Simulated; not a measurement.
Results of a calculation; reference values are marked as such.
Species: Cr3+. Configuration: [Ar] 3d2.5 4s0.5 (fractional occupations, a model configuration). Code: a radial shooting solver on a logarithmic mesh with Libxc functionals. Model: scalar-relativistic Kohn-Sham, LDA (Slater exchange, VWN5 correlation), spin-unpolarised, spherical densities, finite nucleus; Fermi nuclear charge, rms radius 3.6452 fm.

Unscreened Slater integrals over Kohn-Sham orbitals (hartree). Empty in this configuration: 4p.

| integral | value |
|---|---|
| F0(4s,4s) | 0.37889 |
| F0(4s,3d) | 0.46965 |
| G2(4s,3d) | 0.059945 |
| F0(4s,3p) | 0.47871 |
| G1(4s,3p) | 0.038633 |
| F0(4s,3s) | 0.48150 |
| G0(4s,3s) | 0.027902 |
| F0(4s,4p) | 0.35440 |
| G1(4s,4p) | 0.23791 |
| F0(3d,3d) | 0.85532 |
| F2(3d,3d) | 0.40362 |
| F4(3d,3d) | 0.25269 |
| F0(3d,3p) | 0.90615 |
| F2(3d,3p) | 0.43417 |
| G1(3d,3p) | 0.53787 |
| G3(3d,3p) | 0.32787 |
| F0(3d,3s) | 0.92661 |
| G2(3d,3s) | 0.41134 |
| F0(3d,4p) | 0.42359 |
| F2(3d,4p) | 0.11222 |
| G1(3d,4p) | 0.045249 |
| G3(3d,4p) | 0.040711 |
| F0(3p,3p) | 0.97017 |
| F2(3p,3p) | 0.48687 |
| F0(3p,3s) | 0.99296 |
| G1(3p,3s) | 0.65917 |
| F0(3p,4p) | 0.43083 |
| F2(3p,4p) | 0.099125 |
| G0(3p,4p) | 0.026856 |
| G2(3p,4p) | 0.031590 |
| F0(3s,3s) | 1.0179 |
| F0(3s,4p) | 0.43305 |
| G1(3s,4p) | 0.031534 |
| F0(4p,4p) | 0.33497 |
| F2(4p,4p) | 0.17888 |

Derived for the open shells (J is the average intra-shell exchange parameter used in DFT+U). 3d: Racah B = F2/49 - 5 F4/441 = 0.005372 hartree, C = 35 F4/441 = 0.02005 hartree, C/B = 3.73, F4/F2 = 0.626, J = (F2 + F4)/14 = 0.04688 hartree.

Run time: the calculation behind this took 0.09 s (wall time) on one thread (processor not recorded).
